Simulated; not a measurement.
Question: Predict a relaxed structure of [3.6]paracyclophane (C21H26), charge 0, singlet, at PBE-D4/def2-SVP.

Answer: 
```
atom   x (Å)   y (Å)   z (Å)
  C1  -1.742   1.825   0.708
  C2  -0.642   2.656   0.464
  C3  -0.092   2.772  -0.828
  C4  -0.692   2.035  -1.866
  C5  -1.792   1.202  -1.622
  C6  -2.337   1.079  -0.329
  C7  -3.473   0.121  -0.051
  C8  -3.029  -1.355  -0.083
  C9  -1.873  -1.668   0.869
 C10  -1.495  -3.153   0.901
 C11  -0.231  -3.473   1.717
 C12   1.096  -3.349   0.941
 C13   1.485  -1.965   0.464
 C14   1.977  -0.999   1.368
 C15   2.418   0.253   0.923
 C16   2.384   0.598  -0.445
 C17   1.850  -0.348  -1.339
 C18   1.411  -1.604  -0.895
 C19   3.003   1.893  -0.935
 C20   2.410   3.210  -0.399
 C21   1.104   3.664  -1.076
 H22  -2.150   1.747   1.729
 H23  -0.202   3.230   1.295
 H24  -0.283   2.113  -2.887
 H25  -2.238   0.633  -2.454
 H26  -4.287   0.273  -0.793
 H27  -3.908   0.350   0.945
 H28  -2.724  -1.623  -1.120
 H29  -3.904  -2.001   0.153
 H30  -0.990  -1.060   0.582
 H31  -2.139  -1.340   1.900
 H32  -1.360  -3.523  -0.141
 H33  -2.354  -3.731   1.308
 H34  -0.198  -2.825   2.622
 H35  -0.293  -4.516   2.098
 H36   1.912  -3.736   1.590
 H37   1.054  -4.030   0.064
 H38   2.047  -1.248   2.440
 H39   2.833   0.968   1.653
 H40   1.796  -0.103  -2.412
 H41   1.021  -2.332  -1.625
 H42   4.081   1.871  -0.659
 H43   2.982   1.910  -2.046
 H44   3.164   4.014  -0.537
 H45   2.255   3.130   0.700
 H46   0.869   4.690  -0.719
 H47   1.277   3.751  -2.170
```
 This is one stationary point.

Single mean-field runs in def2-SVP are fitted with def2-universal-jkfit.

Cost: the PBE-D4/def2-SVP relaxation behind this (47 atoms in its input) took 15 s of wall time on one NVIDIA H100 GPU, with 2 threads of AMD EPYC 7R13. Command: `dft run in.yaml --threads 2 --pin off --events-out ev --progress --plain --max-ram 32768MiB --backend cuda --devices 0, --max-vram 18GiB`. The host and GPU were shared, so the time is rough. The program was a development build.
